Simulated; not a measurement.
Values are calculated unless marked as measured or tabulated.
The actinium ion Ac2+, 87 electrons, occupied as [Rn] 7s0.5 7p0.5 (fractional occupations, a model configuration). Code: a radial shooting solver on a logarithmic mesh with Libxc functionals. Model: Dirac Kohn-Sham, PBE, spin-unpolarised, spherical densities, finite nucleus; open shells fill j = l - 1/2 first; Fermi nuclear charge, rms radius 5.6697 fm.

Radial electron density D(r) = 4 pi r^2 rho(r):

r (bohr)  D(r) (e/bohr)
0.001081          21.37
0.001269          26.39
0.001489          32.40
0.001747          39.50
0.00205           47.76
0.002425          57.70
0.002846          68.30
0.00334           79.79
0.00392           91.83
0.0046            103.9
0.005398          115.1
0.006385          125.1
0.007493          132.0
0.008793          135.4
0.01032           135.1
0.01211           131.4
0.01421           125.9
0.01681           120.7
0.01973           119.5
0.02315           124.3
0.02717           135.7
0.03188           151.0
0.03771           165.4
0.04426           170.9
0.05193           165.0
0.06095           151.3
0.07152           139.2
0.08393           138.6
0.09928           151.2
0.1165            163.4
0.1367            159.6
0.1604            136.4
0.1883            109.2
0.221             98.64
0.2614            107.9
0.3067            116.3
0.36              105.8
0.4224            79.13
0.4957            53.59
0.5864            39.80
0.6881            35.32
0.8075            30.71
0.9476            23.39
1.112             16.16
1.305             11.42
1.544             8.649
1.812             6.552
2.126             4.383
2.495             2.499
2.928             1.284
3.436            0.6872
4.064            0.4072
4.769            0.2451
5.597            0.1232
6.568           0.04722
7.708           0.01291
9.045          0.002366
10.7          0.0002447

D(r) has 4 maxima, at r = 0.00937, 0.0443, 0.123, 0.307 bohr, and minima at 0.0190, 0.0781, 0.219 bohr, inside which lie 2.06, 10.95, 30.07 electrons.

Timing: the calculation behind this took 0.26 s of wall time on one thread (processor not recorded).
